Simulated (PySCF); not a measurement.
Diagnose this run.

A geometry optimisation on C4H2Al2Cl4. Computed with PBE0-D3(BJ)/def2-SVP geometry optimisation, gas phase in PySCF.

Driver input (Å, GFN2-xTB start):

```
{"job": {"xc": "PBE0", "basis": "def2-SVP", "d3": "d3bj", "grid": 1, "maxiter": 40, "shake": 0.03, "kind": "geom"}, "charge": 0, "multiplicity": 1}
Al    -0.3589     1.0513     0.6948
Cl     0.9544     1.9230     1.8954
Cl    -2.3789     1.7029     0.2858
C     -0.4210    -0.9069     1.1800
C     -0.9259    -1.6359     2.0736
Al     0.4312    -1.1117    -0.6782
Cl     2.3773    -1.6583    -0.2566
Cl    -0.8570    -1.9684    -1.9227
C      0.4958     0.9282    -1.1421
C      0.8710     1.6030    -2.0956
H     -1.2907    -2.2364     2.9213
H      1.2182     2.2264    -2.9047
```

Output:

```
step   0  E = -2477.64065473  max force = 0.048995
step   1  E = -2477.65492293  max force = 0.016336
step   2  E = -2477.65761452  max force = 0.003350
step   3  E = -2477.65802968  max force = 0.001819
step   4  E = -2477.65819050  max force = 0.002222
step   5  E = -2477.65818740  max force = 0.001710
step   6  E = -2477.65817572  max force = 0.001953
step   7  E = -2477.65825221  max force = 0.001213
step   8  E = -2477.65830758  max force = 0.001162
step   9  E = -2477.65834974  max force = 0.000976
step  10  E = -2477.65837709  max force = 0.000992
step  11  E = -2477.65838718  max force = 0.000968
step  12  E = -2477.65839109  max force = 0.000946
step  13  E = -2477.65839272  max force = 0.000938
step  14  E = -2477.65839348  max force = 0.000938
step  15  E = -2477.65839384  max force = 0.000943
step  16  E = -2477.65839402  max force = 0.000937
step  17  E = -2477.65839421  max force = 0.000940
step  18  E = -2477.65839439  max force = 0.000937
step  19  E = -2477.65839457  max force = 0.000940
step  20  E = -2477.65839475  max force = 0.000937
step  21  E = -2477.65839492  max force = 0.000940
step  22  E = -2477.65839510  max force = 0.000938
step  23  E = -2477.65839527  max force = 0.000943
step  24  E = -2477.65839545  max force = 0.000938
step  25  E = -2477.65839563  max force = 0.000942
step  26  E = -2477.65839581  max force = 0.000938
step  27  E = -2477.65839599  max force = 0.000944
step  28  E = -2477.65839616  max force = 0.000938
step  29  E = -2477.65839633  max force = 0.000943
step  30  E = -2477.65839650  max force = 0.000939
step  31  E = -2477.65839667  max force = 0.000944
step  32  E = -2477.65839684  max force = 0.000939
step  33  E = -2477.65839700  max force = 0.000944
step  34  E = -2477.65839717  max force = 0.000940
step  35  E = -2477.65839733  max force = 0.000945
step  36  E = -2477.65839749  max force = 0.000940
step  37  E = -2477.65839765  max force = 0.000945
step  38  E = -2477.65839781  max force = 0.000942
step  39  E = -2477.65839797  max force = 0.000946
step  40  E = -2477.65839813  max force = 0.000942
optimisation not converged
```

Energies are in Eh and forces in Eh/bohr.

Problem. Can the results be trusted, and what went wrong?

Solution. Not as they stand: step limit reached with the energy nearly constant. After 41 gradient evaluations the largest force component was 0.00094 Eh/bohr against a threshold of 0.00045, and over the last 5 steps the energy changed by -0.001 kcal/mol in all, within a range of 0.001 kcal/mol, the last step by 0.000 kcal/mol. The energy rose in 2 of the 40 steps.

Problem. How can it be mended?

Solution. Restart from the last geometry, if need be with a computed Hessian or a finer grid, and confirm the end point by frequencies.

The PBE0-D3(BJ)/def2-SVP geometry optimisation behind this (12 atoms in its input) lasted 14 min of wall time on one thread of Arm Neoverse V1, with a peak memory of 0.86 GiB. The host was shared with other jobs.
